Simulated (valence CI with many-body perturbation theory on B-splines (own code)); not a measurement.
## E1 transitions of Ds⁷⁺

Level of theory: valence CI with perturbative core correlation (CI+MBPT): three valence electrons over a frozen Dirac-Fock core [Rn] 5f14, radial functions for each j: 7 s, 7 p, 8 d, 6 f, 4 g, 1 h, with the one-electron correlation potential Σ1 (screened to all orders), the two-electron term Σ2, the three-electron term Σ3, Breit, model QED; selected single and double excitations, second order for the rest, scaled by the run's own slope (own B-spline code, finite nucleus).

No measured levels were compared; by estimate terms of the open shell hold to 2 to 4 % of their energy, and close levels can change places; different configurations can be misplaced against each other by 1,000 to 8,000 cm⁻¹. The list stops below the first excitations out of the core. The start configuration was taken from a lighter ion of the sequence.

Lines 151 to 200 of 445 in falling wavelength, among levels below 278080 cm⁻¹, chosen from the strongest by gf and those to the six lowest levels. Wavelengths and rates use the calculated energies, so an error of 2000 cm⁻¹ moves a line at 914.9 Å by 1.8 % and its rate by three times that or more. Electric multipoles are in the length gauge, E1 and E2 with the static RPA response of the core. Weak lines are less certain than strong ones. Lines between different terms over intervals too small for the method are left out, as are lines whose strength nearly cancels. The highest levels of a list are the least certain.

Levels are named by their leading jj configuration (3d3/2^4 stands for four electrons in 3d with j = 3/2), which in mixed levels can hold well under half, so a name can repeat and another be missing. Letters in brackets count levels of one name in rising energy.

| λ vac (Å) | Upper | Lower | A (s⁻¹) | S (a.u.) |
| --- | --- | --- | --- | --- |
| 914.9 | (6d3/2^2 7p1/2) J=5/2 | (6d3/2 6d5/2^2) J=5/2 [b] | 9.03e+07 | 2.05e-01 |
| 910.1 | (6d3/2 6d5/2 7p1/2) J=3/2 [a] | (6d3/2^2 7s) J=1/2 | 4.65e+07 | 6.92e-02 |
| 905.8 | (6d3/2 6d5/2 7p1/2) J=7/2 [b] | (6d3/2 6d5/2 7s) J=7/2 [a] | 6.49e+06 | 1.90e-02 |
| 903.6 | (6d3/2^2 7p3/2) J=7/2 | (6d5/2^2 7s) J=9/2 | 2.53e+06 | 7.37e-03 |
| 901.3 | (6d3/2 6d5/2 7p1/2) J=3/2 [a] | (6d5/2^3) J=5/2 | 6.25e+07 | 9.04e-02 |
| 895.4 | (6d3/2 6d5/2 7p1/2) J=5/2 [a] | (6d5/2^3) J=3/2 | 1.57e+06 | 3.33e-03 |
| 895.3 | (6d5/2^2 7p1/2) J=3/2 | (6d3/2 6d5/2 7s) J=1/2 | 2.34e+03 | 3.31e-06 |
| 893.8 | (6d3/2^2 7p1/2) J=5/2 | (6d3/2 6d5/2^2) J=5/2 [a] | 6.69e+05 | 1.41e-03 |
| 891.8 | (6d3/2 6d5/2 7p1/2) J=1/2 | (6d3/2^2 7s) J=1/2 | 4.58e+07 | 3.21e-02 |
| 883.7 | (6d3/2^2 7p1/2) J=1/2 | (6d3/2^2 7s) J=3/2 | 3.64e+07 | 2.48e-02 |
| 883.4 | (6d5/2^2 7p1/2) J=7/2 | (6d3/2 6d5/2 7s) J=7/2 [b] | 8.39e+07 | 2.28e-01 |
| 865.4 | (6d3/2 6d5/2 7p1/2) J=5/2 [b] | (6d5/2^3) J=5/2 | 2.04e+07 | 3.92e-02 |
| 864.8 | (6d5/2^2 7p1/2) J=9/2 | (6d3/2 6d5/2 7s) J=7/2 [b] | 6.51e+07 | 2.08e-01 |
| 856.9 | (6d3/2 7s 7p1/2) J=3/2 | (6d5/2^2 7s) J=5/2 | 4.35e+07 | 5.40e-02 |
| 854.6 | (6d3/2^2 7p1/2) J=1/2 | (6d3/2 6d5/2^2) J=3/2 [b] | 3.04e+06 | 1.87e-03 |
| 852.3 | (6d3/2 6d5/2 7p1/2) J=7/2 [a] | (6d3/2^2 7s) J=5/2 | 2.59e+08 | 6.33e-01 |
| 847.1 | (6d3/2 6d5/2 7p1/2) J=3/2 [a] | (6d5/2^3) J=3/2 | 1.33e+05 | 1.60e-04 |
| 845.8 | (6d3/2 6d5/2 7p1/2) J=5/2 [a] | (6d3/2^2 7s) J=5/2 | 1.00e+08 | 1.80e-01 |
| 845.5 | (6d3/2^2 7p1/2) J=5/2 | (6d3/2 6d5/2^2) J=3/2 [a] | 3.88e+07 | 6.95e-02 |
| 843.9 | (6d5/2^2 7p1/2) J=3/2 | (6d3/2 6d5/2 7s) J=3/2 [b] | 4.12e+07 | 4.89e-02 |
| 843.5 | (6d3/2^2 7p1/2) J=3/2 | (6d3/2 6d5/2^2) J=5/2 [b] | 1.66e+08 | 1.96e-01 |
| 843.4 | (6d3/2^2 7p3/2) J=3/2 | (6d3/2 6d5/2 7s) J=1/2 | 2.47e+07 | 2.92e-02 |
| 843.2 | (6d3/2 6d5/2 7p1/2) J=3/2 [b] | (6d3/2^2 7s) J=1/2 | 1.13e+08 | 1.34e-01 |
| 842.0 | (6d3/2 6d5/2 7p1/2) J=7/2 [b] | (6d5/2^3) J=5/2 | 1.55e+07 | 3.64e-02 |
| 841.3 | (6d5/2^2 7p1/2) J=7/2 | (6d3/2 6d5/2 7s) J=5/2 [b] | 3.50e+03 | 8.24e-06 |
| 841.2 | (6d5/2^2 7p1/2) J=5/2 | (6d3/2 6d5/2 7s) J=7/2 [b] | 2.18e+06 | 3.85e-03 |
| 837.2 | (6d5/2^2 7p1/2) J=5/2 | (6d3/2 6d5/2 7s) J=3/2 [b] | 2.00e+08 | 3.47e-01 |
| 835.7 | (6d3/2 6d5/2 7p1/2) J=3/2 [b] | (6d5/2^3) J=5/2 | 4.60e+07 | 5.30e-02 |
| 831.6 | (6d3/2^2 7p3/2) J=1/2 | (6d3/2 6d5/2 7s) J=1/2 | 2.05e+06 | 1.17e-03 |
| 831.3 | (6d3/2 6d5/2 7p1/2) J=1/2 | (6d5/2^3) J=3/2 | 2.62e+07 | 1.49e-02 |
| 825.5 | (6d3/2^2 7p1/2) J=3/2 | (6d3/2 6d5/2^2) J=5/2 [a] | 6.89e+05 | 7.65e-04 |
| 824.5 | (6d5/2^2 7p1/2) J=7/2 | (6d3/2 6d5/2 7s) J=9/2 | 9.22e+07 | 2.04e-01 |
| 815.4 | (6d3/2 6d5/2 7p1/2) J=5/2 [b] | (6d5/2^3) J=3/2 | 3.07e+06 | 4.93e-03 |
| 809.2 | (6d5/2^2 7p1/2) J=3/2 | (6d3/2 6d5/2 7s) J=5/2 [b] | 1.28e+08 | 1.34e-01 |
| 808.3 | (6d5/2^2 7p1/2) J=9/2 | (6d3/2 6d5/2 7s) J=9/2 | 6.96e+07 | 1.81e-01 |
| 806.4 | (6d3/2 6d5/2 7p1/2) J=7/2 [a] | (6d5/2^3) J=9/2 | 1.76e+06 | 3.65e-03 |
| 803.3 | (6d3/2 6d5/2 7p1/2) J=5/2 [a] | (6d3/2^2 7s) J=3/2 | 3.07e+06 | 4.71e-03 |
| 803.0 | (6d5/2^2 7p1/2) J=5/2 | (6d3/2 6d5/2 7s) J=5/2 [b] | 1.35e+08 | 2.07e-01 |
| 802.5 | (6d3/2 6d5/2 7p1/2) J=3/2 [a] | (6d3/2^2 7s) J=5/2 | 7.38e+06 | 7.53e-03 |
| 799.9 | (6d3/2^2 7p1/2) J=5/2 | (6d3/2 6d5/2^2) J=7/2 [a] | 1.08e+06 | 1.64e-03 |
| 797.7 | (6d3/2^2 7p3/2) J=3/2 | (6d3/2 6d5/2 7s) J=3/2 [b] | 1.85e+07 | 1.85e-02 |
| 793.1 | (6d3/2^2 7p3/2) J=5/2 | (6d3/2 6d5/2 7s) J=7/2 [b] | 5.41e+05 | 7.99e-04 |
| 789.6 | (6d3/2^2 7p3/2) J=5/2 | (6d3/2 6d5/2 7s) J=3/2 [b] | 1.63e+07 | 2.38e-02 |
| 788.9 | (6d3/2 6d5/2 7p1/2) J=3/2 [b] | (6d5/2^3) J=3/2 | 1.35e+07 | 1.31e-02 |
| 787.1 | (6d3/2^2 7p3/2) J=1/2 | (6d3/2 6d5/2 7s) J=3/2 [b] | 8.94e+07 | 4.30e-02 |
| 786.7 | (6d3/2^2 7p1/2) J=3/2 | (6d3/2 6d5/2^2) J=1/2 | 2.68e+06 | 2.58e-03 |
| 785.6 | (6d3/2^2 7p3/2) J=7/2 | (6d3/2 6d5/2 7s) J=7/2 [b] | 5.49e+05 | 1.05e-03 |
| 784.3 | (6d5/2^2 7p1/2) J=7/2 | (6d3/2 6d5/2 7s) J=5/2 [a] | 8.92e+04 | 1.70e-04 |
| 784.1 | (6d3/2^2 7p1/2) J=3/2 | (6d3/2 6d5/2^2) J=3/2 [a] | 4.61e+05 | 4.38e-04 |
| 779.5 | (6d5/2^2 7p1/2) J=3/2 | (6d3/2 6d5/2 7s) J=3/2 [a] | 1.69e+06 | 1.58e-03 |

Run time: the run behind this took 99 s of wall time on one thread of Intel Xeon at 2.3 GHz. The host was shared with other jobs.
